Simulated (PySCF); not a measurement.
Telling isomers of C5H11Br apart by NMR

[PySCF: NMR shieldings at PBE0/pcSseg-1/GIAO; PBE0-D3(BJ)/def2-SVP structure; spin–spin couplings from B3LYP/pcJ-1 (pcSseg-1 on Br) (spin–dipole term left out of most H,H and C,H couplings); gas phase; one conformer; fast rotation and ring inversion assumed for equivalent nuclei; non-relativistic Hamiltonian]

Shifts are taken against calculated references (same method and geometry level): TMS for ¹H and ¹³C. Multiplet labels drop J under 1 Hz and among equivalent protons, and merge close values. Unscaled 3J(H,H) run several per cent high. Shifts are as computed. Against solution values, carbons near 30 ppm lie about +2 ppm off and those near 130 ppm about +5 ppm; carbons on Br a further +13 ppm (rms about the fit 1.9 ppm; single classes can miss by 10 ppm). Of 1328 compounds with measured shifts, 309 miss one by over three times the rms of a fit or turn the order of signals round; such compounds aren't used in these exercises. Signals without a measured value on file couldn't be tested in this way; 1H shifts scatter by 0.2 ppm about their fit, and single ones miss by 0.5 ppm. Spin–orbit coupling, which shields carbons bonded to Br, is absent.

(1) Tabulate the signals of `CC(C)(C)CBr`, `CCC(C)(C)Br` and their relative energies.

(2) What is the quickest way to tell CC(C)(C)CBr from CCC(C)(C)Br?

Answers

(1) 
```json
{"SMILES": "CC(C)(C)CBr", "carbon types": "1×C 1×CH2 3×CH3", "δC": "57.4, 33.0, 29.1", "δH": "3.15 (s, 2H), 1.01 (s, 9H)", "E rel. (kcal/mol)": "1.8"}
{"SMILES": "CCC(C)(C)Br", "carbon types": "1×C 1×CH2 3×CH3", "δC": "77.0, 42.6, 35.7, 11.8", "δH": "1.62 (s, 6H), 1.58 (q, 2H), 1.25 (t, 3H)", "E rel. (kcal/mol)": "0.0"}
```

Energies are electronic energies at PBE0/pcSseg-1 on these geometries, without zero-point or thermal terms, each for the one conformer computed, which needn't be the lowest.

(2) Count the carbon signals: 3 against 4. The first has a quaternary sp3 carbon (C) at 33.0 ppm, the second a fully substituted sp3 carbon bonded to Br (C) at 77.0 ppm. Their most deshielded carbons lie at 57.4 and 77.0 ppm. In the proton spectra the most deshielded non-exchanging signals are 3.15 (s, 2H) and 1.62 (s, 6H).

Time and hardware: 4 timed runs behind this (inputs of 17 atoms) took 24 to 87 s of wall time each, on one thread (processor not recorded).
